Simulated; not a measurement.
Input (PBE0/def2-TZVPD):

Input:
```yaml
crystal:
  periodic: [false, false, false]
  atoms:
    - {symbol: N, position_ang: [0.17179256, 0.21719815, 0.17938509]}
    - {symbol: H, position_ang: [-0.29166902, -0.45401269, 0.77957238]}
    - {symbol: H, position_ang: [-0.53335689, 0.68929411, -0.37327670]}
    - {symbol: H, position_ang: [0.78301799, -0.28839223, -0.45016018]}
    - {symbol: H, position_ang: [-1.16053999, -1.46727622, -1.21183115]}
basis:
  gaussian:
    orbitals: def2-TZVPD
hamiltonian:
  xc: {name: PBE0}
total_charge: -1
magnetization: {spin_polarized: true, initial_magnetization: 2}
```

End of the output:

```
integrals: 0.01 GiB planned
383 factors; their error is unknown
mean field: 0.16 GiB planned
mean field evaluation 1: about -1546.7199 eV, gradient 1.6e1 eV
mean field evaluation 2: about -1544.6775 eV, gradient 3.3e1 eV
mean field evaluation 4: about -1549.5042 eV, gradient 2.9e0 eV
mean field evaluation 8: about -1549.5857 eV, gradient 2.8e-1 eV
mean field evaluation 16: about -1549.5863 eV, gradient 5.9e-4 eV
integrals: 0.05 GiB planned
a density is far from that of the atoms, so the factors are made again for it
569 factors; integrals over basis functions are off by at most 9.3e-4 eV
mean field: 0.19 GiB planned
mean field -1549.58625797 eV, -56.9462446332 hartree, gradient 1.5e-5 eV, S^2 2.002332; 0 other end points of the search recorded, 0 dependent functions left out
reference -1549.58628769 eV, -56.9462457251 hartree; 7, 5 occupied and 66, 68 virtual orbitals, 569 factors
Total energy: -1549.58628769 eV, -56.9462457251 hartree
```

This state (charge -1, triplet) is run at the relaxed geometry of the species with charge 0 and multiplicity 2.
